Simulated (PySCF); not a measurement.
Telling isomers of C$_{5}$H$_{10}$OSi$_{2}$ apart by NMR

PySCF calculation with shielding tensors at PBE0/pcSseg-1 (GIAO) and coordinates at the GFN2-xTB level; no solvent model, non-relativistic Hamiltonian, one computed conformer, averaged over atoms made equivalent by symmetry, fast rotation or ring inversion.

Shifts are taken against calculated references (same method and geometry level): 1H (σref 31.72), 13C (σref 186.93) vs TMS. Where no couplings were computed, multiplicities follow the n + 1 count of equivalent neighbours, and m marks all less simple cases (inequivalent or close neighbours, rings, F or P nearby). Shifts are as computed. Against solution values, carbons near 30 ppm lie about +3 ppm off and those near 130 ppm about +5 ppm. Of 1309 compounds with measured shifts, 239 miss one by over three times the rms of a fit or turn the order of signals round; such compounds aren't used in these exercises.

(1) Tabulate the signals of `C=CCC(=C=O)[SiH2][SiH3]`, `C=C[SiH2]C(=C=O)[SiH2]C` and their relative energies.

(2) What is the quickest way to tell C=CCC(=C=O)[SiH2][SiH3] from C=C[SiH2]C(=C=O)[SiH2]C?

## Answers

(1) 
```json
{"SMILES": "C=CCC(=C=O)[SiH2][SiH3]", "carbon types": "2×C 1×CH 2×CH2", "δC": "183.2, 149.3, 124.1, 34.0, 7.2", "δH": "6.06 (m, 1H), 5.42 (m, 1H), 5.28 (m, 1H), 4.54 (q, 2H), 3.53 (t, 3H), 2.76 (d, 2H)", "E rel. (kcal/mol)": "25.4"}
{"SMILES": "C=C[SiH2]C(=C=O)[SiH2]C", "carbon types": "2×C 1×CH 1×CH2 1×CH3", "δC": "172.0, 145.8, 141.1, 0.3, -9.9", "δH": "6.69 (m, 1H), 6.44 (m, 1H), 6.42 (m, 1H), 4.94 (d, 2H), 4.68 (q, 2H), 0.34 (t, 3H)", "E rel. (kcal/mol)": "0.0"}
```

Energies are electronic energies at PBE0/pcSseg-1 on these geometries, without zero-point or thermal terms, each for the one conformer computed, which needn't be the lowest.

(2) Both give the same number of carbon signals, but DEPT or the intensities differ. The first has an allylic sp3 CH2 at 34.0 ppm, the second a methyl carbon bonded to Si (CH3) at 0.3 ppm. Their most deshielded carbons lie at 183.2 and 172.0 ppm. In the proton spectra the most deshielded non-exchanging signals are 6.06 (m, 1H) and 6.69 (m, 1H).

Of two timed runs behind this (PBE0/pcSseg-1 NMR shielding; inputs of 18 atoms), the shorter took 64 s of wall time and the longer 81 s, on one thread of Arm Neoverse N1. The hosts were shared with other jobs.
